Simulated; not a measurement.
`C[CH]([AlH2])BF` + `BO` → `BOBF` + `C[CH2][AlH2]`  (ligand exchange at a B–C bond)

Isolated molecules relaxed with PBE0-D4/def2-TZVP; ΔE leaves out vibrations. CBS: MP2 limit from def2 TZ/QZ plus the TZ coupled-cluster correction, frozen cores. This one scheme is used for every species. One conformer a species, not always the lowest.

`C[CH]([AlH2])BF`:

```xyz
12

C     0.168    1.344    0.601
C     0.249    0.140   -0.336
Al   -1.486   -0.802   -0.506
B     1.266   -0.957   -0.048
F     1.783   -1.095    1.178
H     0.184    1.023    1.644
H    -0.739    1.939    0.461
H     1.020    2.014    0.459
H     0.328    0.414   -1.403
H    -1.686   -1.934   -1.598
H    -2.686   -0.306    0.405
H     1.600   -1.781   -0.858
```

`BO`:

```xyz
5

B     0.388    0.117    0.114
O    -0.887    0.295   -0.283
H     1.046    1.103    0.274
H     0.825   -0.988    0.293
H    -1.372   -0.527   -0.397
```

`BOBF`:

Cartesian coordinates in Å:
```
B -0.936 0.784 0.163
O 0.314 0.515 -0.308
B 0.944 -0.689 -0.198
F 2.154 -0.786 -0.705
H -1.561 -0.074 0.722
H -1.360 1.888 -0.006
H 0.445 -1.637 0.332
```

`C[CH2][AlH2]`:

Cartesian coordinates in Å:
```
C -0.590 0.463 1.102
C 0.527 0.357 0.066
Al 0.247 -0.893 -1.416
H -0.354 1.181 1.894
H -0.786 -0.498 1.585
H -1.533 0.781 0.648
H 1.473 0.077 0.551
H 0.738 1.342 -0.374
H 1.362 -1.049 -2.541
H -1.084 -1.760 -1.515
```

```tsv
species	SCS-MP2/def2-TZVPP energy (Eh)
`C[CH]([AlH2])BF`	-446.77545
`BO`	-101.72534
`BOBF`	-226.32909
`C[CH2][AlH2]`	-322.20551
```

**Question.** Work out ΔE.

**Answer.** ΔE = (-226.32909) + (-322.20551) − (-446.77545) − (-101.72534) = -0.03381 Eh = -0.92 eV. CCSD(T)/CBS gives -0.88 eV.

Largest T1 diagnostic among the species: 0.014.

The D4 term adds +0.05 eV with B3LYP and +0.03 eV with PBE0; it sums over pairs of atoms, weighted by their polarisabilities, and B3LYP, whose exchange is more repulsive, gets the larger term. From PBE to PBE0 (25 % exact exchange), in def2-TZVPP and without D4, ΔE moves by −0.07 eV. In def2-TZVPP, CCSD(T) changes the Hartree–Fock value by +0.31 eV (the triples alone add +0.04 eV) and MP2 changes it by +0.32 eV.

B3LYP here is the variant with VWN-RPA as its local correlation; programs differ in this.

Wall-clock times of runs on species here (5 to 12 atoms): PBE0-D4/def2-TZVPP single point (4 runs), 0.65 to 2.3 s each on 2 to 4 threads; PBE0-D4/def2-TZVP relaxation (4 runs), 3.9 to 44 s each on 2 to 4 threads; CCSD(T)/def2-TZVPP single point (4 runs), 2.5 to 93 s each on 2 to 4 threads; PBE0-D4/def2-TZVP vibrational analysis (3 runs), 13 to 58 s each on 2 threads. They ran on AMD EPYC 7R13 or Arm Neoverse V1 (where recorded). Some hosts were shared, so the times are rough. The program was a development build.
